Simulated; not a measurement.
Neutral oganesson, configuration [Rn] 5f14 6d10 7s2 7p6 (a chosen configuration; the ground configuration is not known). All-electron calculation, Dirac Kohn-Sham, LDA (Slater exchange, VWN5 correlation), spin-unpolarised, spherical densities, finite nucleus; Fermi nuclear charge, rms radius 6.14 fm (estimated from 0.836 A^(1/3) + 0.57 fm). Program: a radial shooting solver on a logarithmic mesh with Libxc functionals.

X-ray form factor f0, the Fourier transform of the density (f0(0) = 118):

sin(theta)/lambda (1/angstrom)  f0 (electrons)
0.05                                   116.267
0.1                                    111.875
0.15                                   106.324
0.2                                    100.625
0.25                                    95.171
0.3                                     90.065
0.4                                     80.920
0.5                                     73.097
0.6                                     66.414
0.8                                     55.731
1                                       47.717
1.25                                    40.367
1.5                                     35.003
2                                       27.203

Cost: the calculation behind this took 0.21 s of wall time on one thread (processor not recorded).
